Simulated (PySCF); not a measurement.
Isomers of C8H10N2Si. Method used: TDDFT CAM-B3LYP/def2-SVPD, vertical, gas phase, core orbitals frozen in the response (PySCF). Geometries: PBE0-D3(BJ)/def2-SVP; one conformer of each isolated species. Triplets are in the Tamm–Dancoff approximation.

A. `N#CC1([SiH2]n2cccc2)CC1`
B. `c12nc(C[SiH3])cn1cccc2`
C. `C=C(C)C#Cc1nccn1[SiH3]`
D. `C#CC1=CN([SiH2]C2CC2)C=N1`

Lowest singlet levels (six at most, fewer where fewer were computed) with oscillator strengths:

1. 4.39 eV (f 0.105); 4.89 eV (f 0.010); 5.85 eV (f 0.041); 5.87 eV (f 0.433); 6.06 eV (f 0.002); 6.21 eV (f 0.483); T1 3.14 eV
2. 5.94 eV (f 0.004); 6.10 eV (f 0.049); 6.33 eV (f 0.033); 6.58 eV (f 0.055); 6.66 eV (f 0.038); 6.79 eV (f 0.014); T1 4.11 eV
3. 4.46 eV (f 0.567); 5.28 eV (f 0.000); 5.47 eV (f 0.000); 5.72 eV (f 0.001); 5.77 eV (f 0.006); 6.14 eV (f 0.084); T1 2.92 eV
4. 5.60 eV (f 0.290); 5.87 eV (f 0.000); 6.06 eV (f 0.017); 6.08 eV (f 0.043); 6.17 eV (f 0.002); 6.56 eV (f 0.001); T1 3.79 eV

Question: Which spectrum belongs to which structure?

Answer: 1 = B, 2 = A, 3 = C, 4 = D.
- A: S1 at 5.94 eV, HOMO→LUMO+1 (74%), HOMO→LUMO (15%); Löwdin shares by element: HOMO carbon 84% or more (atoms not listed hold the other 16%); LUMO silicon 20%, carbon 16% or more, hydrogen 9% or more, nitrogen 9% or more (atoms not listed hold the other 46%); HOMO -7.63 and LUMO 0.90 eV.
- B: S1 at 4.39 eV, HOMO→LUMO (92%); Löwdin shares by element: HOMO carbon 47% or more, nitrogen 12% or more (atoms not listed hold the other 41%); LUMO carbon 55% or more, nitrogen 11% or more (atoms not listed hold the other 34%); HOMO -7.30 and LUMO -0.07 eV.
- C: S1 at 4.46 eV, HOMO→LUMO (92%); Löwdin shares by element: HOMO carbon 54% or more (atoms not listed hold the other 46%); LUMO carbon 56% or more (atoms not listed hold the other 44%); HOMO -7.35 and LUMO -0.40 eV.
- D: S1 at 5.60 eV, HOMO→LUMO (81%); Löwdin shares by element: HOMO carbon 70% or more (atoms not listed hold the other 30%); LUMO carbon 46% or more, nitrogen 12% or more (atoms not listed hold the other 42%); HOMO -7.60 and LUMO 0.81 eV.
B and C have S1 within 0.08 eV of each other; their strongest listed levels stand at 6.21 eV (f 0.483) and 4.46 eV (f 0.567).

Timing: 4 timed runs behind this (TDDFT CAM-B3LYP/def2-SVPD; inputs of 21 atoms) took 2 to 5.1 min of wall time each, on one thread of Arm Neoverse N1 or Arm Neoverse V2. The hosts were shared, so the times are rough.
